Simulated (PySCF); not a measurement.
## Nuclear quadrupole coupling in `CO[SiH]1O[C@@H](C)[C@H](C)O1`

Species: C5H12O3Si.
Geometry (GFN2-xTB, Å), atoms numbered from 1 in this order:
```
atom  x, y, z in Å
C1     3.6383    0.2392   -0.1181
O2     2.3126    0.3135   -0.5383
Si3    1.0506   -0.4459    0.1038
O4     0.0388    0.4616    1.0117
C5    -1.2287    0.5665    0.4162
C6    -1.4240    1.9752   -0.1296
C7    -1.2975   -0.5015   -0.7064
C8    -1.9602   -1.7818   -0.2157
O9     0.0170   -0.7621   -1.1118
H10    3.9069   -0.7854    0.1438
H11    3.7977    0.8760    0.7548
H12    4.2709    0.5812   -0.9372
H13    1.4156   -1.6227    0.8825
H14   -1.9783    0.3512    1.1870
H15   -2.4271    2.0910   -0.5326
H16   -1.2714    2.7007    0.6653
H17   -0.6917    2.1562   -0.9130
H18   -1.8360   -0.1108   -1.5770
H19   -1.8411   -2.5622   -0.9628
H20   -3.0193   -1.6175   -0.0352
H21   -1.4818   -2.1054    0.7053
```

Field gradients from the PBE0/pcSseg-1 density (PySCF, non-relativistic), principal values in atomic units, ordered |Vxx| ≤ |Vyy| ≤ |Vzz|:

```
atom      Vxx      Vyy     Vzz
  O2  -0.5574  -1.1175  1.6748
  O4  -0.4705  -1.1654  1.6358
  O9  -0.4401  -1.1616  1.6017
```

Q: Find the asymmetry η = (Vxx − Vyy)/Vzz and the couplings χ = eQV/h (234.96 MHz × Q in barn × V in au), with Q(17O) = −0.0256 b.

A: 
| atom | environment | nucleus | η | χzz (MHz) | χxx (MHz) | χyy (MHz) |
| --- | --- | --- | --- | --- | --- | --- |
| O2 | silyl ether oxygen | 17O | 0.33 | -10.07 | 3.35 | 6.72 |
| O4 | silyl ether oxygen | 17O | 0.42 | -9.84 | 2.83 | 7.01 |
| O9 | silyl ether oxygen | 17O | 0.45 | -9.63 | 2.65 | 6.99 |

Q: What is Vzz at O2 in SI units (1 au = 9.71736 × 10²¹ V/m²)?

A: 1.6748 au = 16.275 × 10²¹ V/m².

Were the hydrogens deuterons (Q(2H) = 0.00286 b), χzz would run from 108 kHz (H13) to 213 kHz (H20, H15, H16 and H19).

Geometry: GFN2-xTB, one conformer, isolated molecule. GFN2-xTB bond lengths can be off by several hundredths of an ångström, more for odd bonds, and the gradients follow them. The small basis limits the accuracy of the gradients.

Cost: the PBE0/pcSseg-1 NMR shielding run behind this (21 atoms in its input) needed 40 s of wall time on one thread of Arm Neoverse V1, with a peak memory of 0.99 GiB. The host was shared with other jobs.
